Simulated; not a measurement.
`F[Si]1(F)O[SiH2]1`. The species carries charge 0 and has multiplicity 1.

```xyz
7

F    -0.826    1.063   -1.954
Si    0.205    0.415   -0.950
F     1.586    0.427   -1.713
O    -0.243   -1.057   -0.359
Si   -0.157   -0.173    1.112
H    -1.454   -0.029    1.814
H     0.889   -0.646    2.049
```

(1) What are the harmonic wavenumbers in cm⁻¹ at PBE0-D4/def2-TZVP (finite differences of forces, unscaled)? (Estimate.)

(2) Is this a minimum?

(3) Give the ideal-gas thermochemistry at 298.15 K and 1 bar (rigid rotor, harmonic oscillator; point group Cs, symmetry number 1).

## Answers

(1) The program gave: 155, 255, 279, 302, 467, 516, 626, 635, 761, 889, 958, 965, 1023, 2238, 2254.

(2) Yes, all 15 modes are real.

(3) Zero-point energy 73.7 kJ/mol; H(298) − E = 91.5 kJ/mol; entropy 322.1 J/(mol·K), of which translation 167.7, rotation 112.1, vibration 42.3; G(298) − E = -4.5 kJ/mol.

Wall times of runs on this molecule (7 atoms): PBE0-D4/def2-TZVP relaxation, 20 s; PBE0-D4/def2-TZVP vibrational analysis, 76 s. They ran on 4 threads (processor not recorded). The program was a development build.
